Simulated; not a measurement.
Gas-phase electronic energies from the program, PBE0-D4/def2-TZVP geometries. CCSD(T)/CBS adds triple-zeta CCSD(T) − MP2 to the extrapolated MP2 energy (def2 sets, frozen cores).

Consider the isomerisation: `C#CC(=C)[SiH3]` → `C=C1[SiH2]C1=C`.

CCSD(T)/CBS gives +0.47 eV.

**Question.** Another level gave +0.60 eV. Which?
A. SCS-MP2/def2-TZVPP
B. CCSD(T)/def2-TZVPP
C. HF/def2-TZVPP
D. MP2/def2-TZVPP

**Answer.** A. SCS-MP2/def2-TZVPP 0.60, MP2/def2-TZVPP 0.53, HF/def2-TZVPP 0.77, CCSD(T)/def2-TZVPP 0.48 eV.

Largest T1 diagnostic among the species: 0.013.

In def2-TZVPP, CCSD(T) changes the Hartree–Fock value by −0.29 eV (the triples alone add −0.05 eV) and MP2 changes it by −0.24 eV. From PBE to PBE0 (25 % exact exchange), in def2-TZVPP and without D4, ΔE moves by +0.06 eV.

CCSD(T)/CBS has its own doubt, a few kJ/mol and more with outer-core shells, so smaller differences from it don't rank the levels.

Wall-clock times of runs on species here: CCSD(T)/def2-TZVPP single point (2 runs), 32 s to 1.7 min each. They ran on 4 threads of AMD EPYC 7R43 or Intel Xeon 6975P-C. Shared hosts; development build.
